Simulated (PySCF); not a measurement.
2-silylethylsilane (C₂H₁₀Si₂), SMILES [SiH3]CC[SiH3].

Coordinates come from a B3LYP-D3(BJ)/def2-SVP optimisation. One conformer was computed; it need not be the lowest.

Two levels are set side by side: PBE/def2-TZVP (PySCF) and HF/def2-TZVP (PySCF). Same geometry, gas phase. Differences are taken from unrounded values.

```csv
quantity,HF,PBE,PBE minus HF
orbital gap (eV),13.96,6.36,-7.60
highest occupied level (eV),-10.88,-6.81,4.07
lowest empty level (eV),3.08,-0.45,-3.53
mean polarisability (bohr³),74.8,84.2,9.4
```

Without exact exchange PBE keeps part of each electron's self-repulsion, which lifts occupied levels and narrows the gap. PBE's more diffuse valence density responds more strongly to a field. Differences between two approximate levels are no errors against the true value.

Rough cost on one machine, each run with all the roots and properties that it gave: HF against PBE about 1/5.
